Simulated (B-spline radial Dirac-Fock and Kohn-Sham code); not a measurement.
## Magnetic form factor of the 4d shell of Ac⁵²⁺

System: Ac⁵²⁺, configuration 1s2 2s2 2p6 3s2 3p6 3d10 4s2 4p6 4d1.

The computed values come from a radial finite-basis atomic code: Dirac-Fock orbitals of the configuration average with a finite nucleus. ⟨j_K⟩ is the integral of the 4d radial density with the spherical Bessel function j_K(4πsr), s = sin θ/λ.

```tsv
s (Å⁻¹)	⟨j0⟩	⟨j2⟩	⟨j4⟩
0	1.0000	0.0000	0.0000
0.05	0.9979	0.0009	0.0000
0.1	0.9915	0.0034	0.0000
0.15	0.9810	0.0076	0.0000
0.2	0.9664	0.0133	0.0001
0.25	0.9480	0.0206	0.0002
0.3	0.9259	0.0292	0.0003
0.35	0.9003	0.0391	0.0006
0.4	0.8716	0.0501	0.0010
0.45	0.8400	0.0619	0.0015
0.5	0.8058	0.0746	0.0022
0.6	0.7313	0.1013	0.0044
0.7	0.6508	0.1287	0.0078
0.8	0.5674	0.1553	0.0124
0.9	0.4839	0.1797	0.0185
1	0.4028	0.2006	0.0260
1.1	0.3264	0.2172	0.0349
1.2	0.2565	0.2288	0.0449
1.4	0.1408	0.2362	0.0669
1.6	0.0605	0.2237	0.0892
```

Radial moments of the shell: ⟨r²⟩ = 0.1155, ⟨r⁴⟩ = 0.01939, ⟨r⁶⟩ = 0.004236 in powers of bohr.
